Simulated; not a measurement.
Computed with an electronic-structure code on PBE0-D4/def2-TZVP structures; ΔE is electronic, products minus reactants. CCSD(T)/CBS adds triple-zeta CCSD(T) − MP2 to the extrapolated MP2 energy (def2 sets, frozen cores). DFT in def2-TZVPP. One conformer a species, not always the lowest.

Reaction (ligand exchange at the Si–C bond): `C=C(F)C[SiH3]` + `NC(N)O` → `NC(O)N[SiH3]` + `C=C(C)F`

(1) Is it downhill or uphill in electronic energy at CCSD(T)/CBS, and by how much? (Best estimate.)

(2) What do these levels give: ωB97M-V, MP2/def2-TZVPP, HF/def2-QZVPP, SCS-MP2/def2-QZVPP, HF/CBS(def2), MP2/CBS(def2)? (An estimate is asked.)

Largest T1 diagnostic among the species: 0.012.

Results:

(1) Computed: Downhill: ΔE = -12.9 kcal/mol.

(2) Computed: ωB97M-V -13.0, MP2/def2-TZVPP -13.2, HF/def2-QZVPP -15.4, SCS-MP2/def2-QZVPP -13.6, HF/CBS(def2) -15.4, MP2/CBS(def2) -13.0 kcal/mol.

In def2-TZVPP, CCSD(T) changes the Hartree–Fock value by +2.2 kcal/mol (the triples alone add +0.3 kcal/mol) and MP2 changes it by +2.1 kcal/mol.

Wall times of runs on species here (9 to 13 atoms): PBE0-D4/def2-TZVPP single point (4 runs), 1.4 to 3.5 s each; CCSD(T)/def2-TZVPP single point (4 runs), 37 s to 4.5 min each. They ran on 2 to 4 threads of AMD EPYC 9B14 or Arm Neoverse V1. The hosts were shared, so the times are rough. The program was a development build.
